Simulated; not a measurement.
CH$_{6}$AlNO$_{2}$Si at its PBE0-D4/def2-TZVP geometry, where that method's forces vanish. Total charge 0; spin multiplicity 1. The bonds changed during the relaxation, so this is another structure than the one it started from.

```xyz
12

N    -0.2723    1.0868    0.0697
Si    0.1413    0.2548    1.6479
C     0.1629   -1.4918    0.6329
O     0.4240   -2.5884    1.0241
Al   -0.3885   -0.5421   -1.1262
O     0.9438   -0.1590   -2.1412
H     0.4834    1.6516   -0.3094
H    -1.0966    1.6751    0.1070
H     1.3288    0.9645    2.2058
H    -1.0415    0.5198    2.5159
H    -1.8653   -0.7491   -1.6855
H     1.1800   -0.6221   -2.9411
```

Problem. What forces (eV/Å) does PBE-D4/def2-TZVPP give on these atoms? (An estimate is asked.)

Solution. The program gave:
```
N1  -0.029 -0.124 -0.076
Si2  0.089 -0.062  0.249
C3  -0.182  0.618 -0.311
O4   0.218 -0.979  0.285
Al5 -0.257 -0.128  0.063
O6   0.187  0.303  0.156
H7   0.227  0.198 -0.109
H8  -0.252  0.202  0.009
H9   0.132  0.143  0.068
H10 -0.146  0.061  0.094
H11 -0.115 -0.014 -0.038
H12  0.128 -0.218 -0.391
```

Wall times of runs on this molecule (12 atoms): PBE-D4/def2-TZVPP single point, 3.1 s; PBE0-D4/def2-TZVPP single point, 3.9 s; PBE0-D4/def2-TZVP relaxation, 1.8 min. They ran on 4 threads of Arm Neoverse V2. The hosts were shared with other jobs. The program was a development build.
